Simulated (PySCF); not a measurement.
## Levels of Ds(97+) from EOM-EA-GCCSD

Reference: closed-shell Ds(98+), [Ne] 3s2; one electron is added. Calculated with PySCF 2.14, two-component X2C-1e with screened spin-orbit coupling, an even-tempered Gaussian basis (16 s from 17 bohr⁻², ratio 2.6; 15 p from 23 bohr⁻², ratio 2.6; 6 d from 23 bohr⁻², ratio 2.8; 4 f from 310 bohr⁻², ratio 2.8); frozen 1s2; the 46 highest virtual spinors dropped; of the others 54 kept and the rest restored at second order. No Breit or QED terms. Binding energies in eV.

```
level  Koopmans
3p1/2   18657.0
3p3/2   15905.0
3d5/2   15024.0
```

(1) How does correlation move these levels?

For comparison, the ionisation energy of Ds(97+) is 18600 ± 400 eV (theoretical estimate listed by NIST; NIST Atomic Spectra Database, ionization energies).

Only part of the computed levels is shown.

Results:

(1) 3p1/2: second order 18657.7, EOM-CCSD 18656.5; 3p3/2: second order 15907.7, EOM-CCSD 15908.0; 3d5/2: second order 15022.6, EOM-CCSD 15024.0.

The PySCF run behind this took 4.4 s of wall time on one thread of AMD EPYC 7R13. The host was shared with other jobs, which can slow a run. Work shared with other runs, such as the integrals, isn't counted.
